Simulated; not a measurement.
Q: Valence configurations of Cm III (all share [Rn]). Method: scalar-relativistic Kohn-Sham, PBE, spin-unpolarised, spherical densities, finite nucleus; Fermi nuclear charge, rms radius 5.8153 fm; computed with a radial shooting solver on a logarithmic mesh with Libxc functionals. Order these by energy: 5f7 7s1; 5f7.5 7p0.5; 5f6 7s2; 5f6 7p2; 5f8; 5f5 7s1 7p2; 5f6 6d1 7p1; 5f7.5 6d0.5; 5f6 6d1 7s1; 5f7 7p1.

A: From the lowest, in eV above it: 5f8 0.000; 5f7.5 6d0.5 2.164; 5f7 7s1 3.746; 5f7.5 7p0.5 4.045; 5f7 7p1 9.336; 5f6 7s2 11.545; 5f6 6d1 7s1 11.850; 5f6 6d1 7p1 17.785; 5f6 7p2 24.007; 5f5 7s1 7p2 37.599. NIST lists [Rn] 5f8 as the ground configuration; this level of theory agrees among the configurations tried. The energies are those of spherical spin-averaged densities, not of single terms.

Run times: 10 timed runs behind this took 0.23 to 0.25 s of wall time each (median 0.23 s), on one thread (processor not recorded).
